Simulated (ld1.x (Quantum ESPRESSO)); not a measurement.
Np: PAW pseudisation with PBE, fully relativistic reference atom.

Np (Z = 93), PAW, made with ld1.x (Quantum ESPRESSO) 7.5 (PBE, fully relativistic). Core [Xe] 4f14 5d10, reference 5f4 6s2 6p6 6d1 7s2 7p0. Waves: 6s (bound): rcut 1.80, rcutus 2.10 bohr; 7s (bound): rcut 1.80, rcutus 2.10 bohr; 6p (bound): rcut 2.60, rcutus 3.25 bohr; 7p (bound, empty): rcut 2.60, rcutus 3.25 bohr; 6d (bound): rcut 1.10, rcutus 1.15 bohr; 6d channel at 4.05 Ry: rcut 1.10, rcutus 1.15 bohr; 5f (bound): rc 0.45 bohr; 5f channel at 2.65 Ry: rc 0.45 bohr. Local part: all-electron potential smoothed inside 2.95 bohr (lloc = -1). Core correction: Bessel-smoothed model core inside 0.35 bohr. Augmentation charge: PSQ, inside the norm-conserving radii.

Open shells are filled in proportion to 2j + 1 (rel_dist='average').

All-electron outer shells of the reference configuration (PBE, scalar-relativistic, ld1.x):

| shell | level (eV) | outermost node (bohr) | outermost maximum (bohr) |
| --- | --- | --- | --- |
| 5p | -217.36 | 0.40 | 0.69 |
| 5d | -104.66 | 0.42 | 0.78 |
| 6s | -49.96 | 0.76 | 1.32 |
| 6p | -23.99 | 0.87 | 1.58 |
| 7s | -4.30 | 1.71 | 3.42 |
| 5f | -4.27 | 0.43 | 1.02 |
| 6d | -2.26 | 1.05 | 2.35 |
| 7p | -1.14 | 2.17 | 4.92 |

(1) Does the generator finish with these settings?

Answers

(1) No. ld1.x (Quantum ESPRESSO) 7.5 stopped with "invmat: error in DGETRF": a PAW channel has rcut = rcutus, so it is not pseudised and its block of the matrix B = ⟨φ|χ⟩ is zero.

The calculation behind this lasted 0.24 s of wall time on one thread (processor not recorded).
